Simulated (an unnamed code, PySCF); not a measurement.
Gas-phase reaction in SMILES: C[SiH](N[SiH3])N[SiH3] + 5 [H][H] (H2) -> C (CH4) + 2 N (NH3) + 3 [SiH4] (SiH4)
Structures are relaxed separately at B3LYP-D3(BJ)/def2-TZVP in the unnamed code, one conformer each, not searched for the lowest. Frequencies are from the unnamed code or PySCF.
Geometry of the first species:
SMILES: C[SiH](N[SiH3])N[SiH3]
```xyz
18

Si    -0.3525    -0.4492     0.9978
C     -0.0815     1.1811     1.8642
N      1.0381    -0.7347     0.0102
Si     2.4735     0.2126    -0.1831
N     -1.7423    -0.4658    -0.0314
Si    -1.8046     0.1195    -1.6578
H     -0.5715    -1.5196     2.0040
H     -0.9379     1.4103     2.5016
H      0.8094     1.1626     2.4963
H      0.0252     1.9976     1.1466
H      1.0216    -1.5885    -0.5309
H      3.2133     0.3737     1.0929
H      3.3417    -0.4846    -1.1599
H      2.1708     1.5739    -0.6861
H     -2.5867    -0.8789     0.3366
H     -3.2208     0.3761    -2.0134
H     -1.2510    -0.8402    -2.6471
H     -1.0250     1.3738    -1.7723
```
Charge 0, spin multiplicity 1.

Quantity: energy of full hydrogenation (enthalpy at 298 K, with B3LYP-D3(BJ) rigid-rotor harmonic-oscillator terms), in kcal/mol. Valence correlation only, unless marked. Spin-orbit coupling is left out. Non-relativistic. Basis-set limits of correlation are two-point, X^-3; Hartree-Fock from the larger set. The bracket is a focal-point correction in the basis named.

```json
[
 {"level": "B97M-V/def2-TZVPD", "program": "unnamed code", "energy of full hydrogenation (kcal/mol)": "36.0"},
 {"level": "wB97X-V/def2-TZVPD", "program": "unnamed code", "energy of full hydrogenation (kcal/mol)": "37.8"},
 {"level": "B2PLYP-D4/def2-TZVPD", "program": "unnamed code + dftd4", "energy of full hydrogenation (kcal/mol)": "41.8"},
 {"level": "RI-MP2/CBS(aug-cc-pV(T+d)Z,aug-cc-pV(Q+d)Z)", "program": "unnamed code", "energy of full hydrogenation (kcal/mol)": "50.2"},
 {"level": "RI-MP2/CBS(cc-pV(T+d)Z,cc-pV(Q+d)Z)", "program": "unnamed code", "energy of full hydrogenation (kcal/mol)": "50.3"}
]
```

**Question.** Predict the RI-MP2/CBS(aug-cc-pV(T+d)Z,aug-cc-pV(Q+d)Z)+[CCSD(T)-MP2]/aug-cc-pV(T+d)Z result (unnamed code).

**Answer.** 42.3 kcal/mol, so RI-MP2/CBS(cc-pV(T+d)Z,cc-pV(Q+d)Z) differs from it by 8.0 kcal/mol.
